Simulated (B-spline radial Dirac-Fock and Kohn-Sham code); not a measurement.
## Two-hole binding energies of No⁶⁺

System: the No⁶⁺ ion, [Rn] 5f10.

Input file task.json (cfg lists n, l and occupation; rrms is the nuclear radius in fm):

```json
{"items": [{
  "Z": 102,
  "q": 6,
  "cfg": [[1, 0, 2], [2, 0, 2], [2, 1, 6], [3, 0, 2], [3, 1, 6], [3, 2, 10], [4, 0, 2], [4, 1, 6], [4, 2, 10], [4, 3, 14], [5, 0, 2], [5, 1, 6], [5, 2, 10], [5, 3, 10], [6, 0, 2], [6, 1, 6]],
  "A": 259,
  "rrms": 5.8989,
  "do": ["binding", "quiet", "double"]
}]}
```

Command: `python xray_run.py task.json out`

Method: ΔSCF Dirac-Fock with Breit, self-energy and vacuum polarisation, finite nucleus, configuration average. Computed with a B-spline atomic structure program. U is the two-hole binding energy less the two single-hole energies, the effective repulsion of the holes after relaxation. Each two-hole energy is an average over J within one jj subconfiguration.

```
          holes  E(a) (eV)  E(b) (eV)  E(ab) (eV)  U (eV)
           1s⁻²   149301.2   149301.2    301102.2  2499.8
   1s⁻¹ 2p1/2⁻¹   149301.2    28358.7    178454.5   794.5
           2s⁻²    29333.9    29333.9     59062.6   394.9
   2s⁻¹ 3d3/2⁻¹    29333.9     5134.8     34634.1   165.5
2p1/2⁻¹ 3d3/2⁻¹    28358.7     5134.8     33658.9   165.4
2p3/2⁻¹ 3d3/2⁻¹    21953.4     5134.8     27254.5   166.3
2p3/2⁻¹ 3d5/2⁻¹    21953.4     4849.3     26954.1   151.4
3p1/2⁻¹ 3p3/2⁻¹     7343.1     5816.4     13267.4   108.0
        3d3/2⁻²     5134.8     5134.8     10393.1   123.6
3d3/2⁻¹ 3d5/2⁻¹     5134.8     4849.3     10105.7   121.6
        4d3/2⁻²     1252.5     1252.5      2551.6    46.7
        4d5/2⁻²     1178.5     1178.5      2402.5    45.5
5p1/2⁻¹ 5p3/2⁻¹      507.5      397.5           ?       ?
        5p3/2⁻²      397.5      397.5       821.1    26.1
```

Problem. Give the missing two-hole energy and U.

Solution. E(ab) = 931.5 eV and U = 26.6 eV.

Run: 81 s of CPU time on 1 thread of Intel(R) Xeon(R) Platinum 8259CL CPU @ 2.50GHz (shared host), peak memory 0.63 GiB.
